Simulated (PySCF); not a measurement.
C2H10BP, neutral, multiplicity 1. Atoms are numbered in the order given.

```xyz
14

B     -0.5925     0.4659     0.0000
H     -0.4377     1.6874     0.0000
C     -1.2165    -0.1181     1.3754
H     -2.2718     0.2042     1.4331
H     -0.7294     0.2495     2.2955
H     -1.2275    -1.2224     1.4195
C     -1.2165    -0.1181    -1.3754
H     -2.2718     0.2042    -1.4331
H     -1.2275    -1.2224    -1.4195
H     -0.7294     0.2495    -2.2955
P      1.3607    -0.0342     0.0000
H      2.1494     0.4262    -1.0841
H      1.7464    -1.4019     0.0000
H      2.1494     0.4262     1.0841
```

Coordinates come from a B3LYP-D3(BJ)/def2-SVP optimisation. The structure was generated by enumeration; whether it is a known compound was not checked.

Computed with TDDFT-PBE/def2-SVPD (PySCF).

Vertical excitations. Gas-phase values at a fixed geometry. State labels are in the subgroup Cs.

Computed UV-visible absorptions:
```json
[
 {"state": "S1", "symmetry": "A'", "energy (eV)": "5.91", "λ (nm)": "210", "f": "0.000", "main pairs": "HOMO→LUMO 98 %"},
 {"state": "S2", "symmetry": "A\"", "energy (eV)": "6.02", "λ (nm)": "206", "f": "0.000", "main pairs": "HOMO→LUMO+1 98 %"},
 {"state": "S3", "symmetry": "A\"", "energy (eV)": "6.15", "λ (nm)": "202", "f": "0.015", "main pairs": "HOMO−1→LUMO 98 %"},
 {"state": "S4", "symmetry": "A'", "energy (eV)": "6.25", "λ (nm)": "198", "f": "0.011", "main pairs": "HOMO→LUMO+2 52 %, HOMO−1→LUMO+1 43 %"},
 {"state": "S5", "symmetry": "A\"", "energy (eV)": "6.31", "λ (nm)": "197", "f": "0.001", "main pairs": "HOMO−1→LUMO+2 99 %"},
 {"state": "S6", "symmetry": "A'", "energy (eV)": "6.35", "λ (nm)": "195", "f": "0.001", "main pairs": "HOMO−2→LUMO 41 %, HOMO−1→LUMO+1 29 %, HOMO→LUMO+2 20 %, HOMO−2→LUMO+2 7 %"},
 {"state": "S7", "symmetry": "A'", "energy (eV)": "6.48", "λ (nm)": "191", "f": "0.119", "main pairs": "HOMO−2→LUMO 52 %, HOMO−1→LUMO+1 25 %, HOMO→LUMO+2 16 %"},
 {"state": "S8", "symmetry": "A'", "energy (eV)": "6.67", "λ (nm)": "186", "f": "0.023", "main pairs": "HOMO−2→LUMO+2 57 %, HOMO→LUMO+3 35 %"},
 {"state": "S9", "symmetry": "A\"", "energy (eV)": "6.72", "λ (nm)": "185", "f": "0.049", "main pairs": "HOMO−2→LUMO+1 95 %"},
 {"state": "S10", "symmetry": "A'", "energy (eV)": "6.79", "λ (nm)": "183", "f": "0.001", "main pairs": "HOMO→LUMO+3 64 %, HOMO−2→LUMO+2 30 %"},
 {"state": "T1", "symmetry": "A'", "energy (eV)": "5.79", "λ (nm)": "214", "f": "0", "main pairs": "HOMO→LUMO 52 %, HOMO→LUMO+2 44 %"},
 {"state": "T2", "symmetry": "A'", "energy (eV)": "5.86", "λ (nm)": "211", "f": "0", "main pairs": "HOMO→LUMO+2 51 %, HOMO→LUMO 47 %"},
 {"state": "T3", "symmetry": "A\"", "energy (eV)": "5.87", "λ (nm)": "211", "f": "0", "main pairs": "HOMO→LUMO+1 89 %"},
 {"state": "T4", "symmetry": "A\"", "energy (eV)": "6.07", "λ (nm)": "204", "f": "0", "main pairs": "HOMO−1→LUMO 93 %"}
]
```
Triplets are in the Tamm–Dancoff approximation, which puts them higher than full response would, so one can lie above its singlet here.
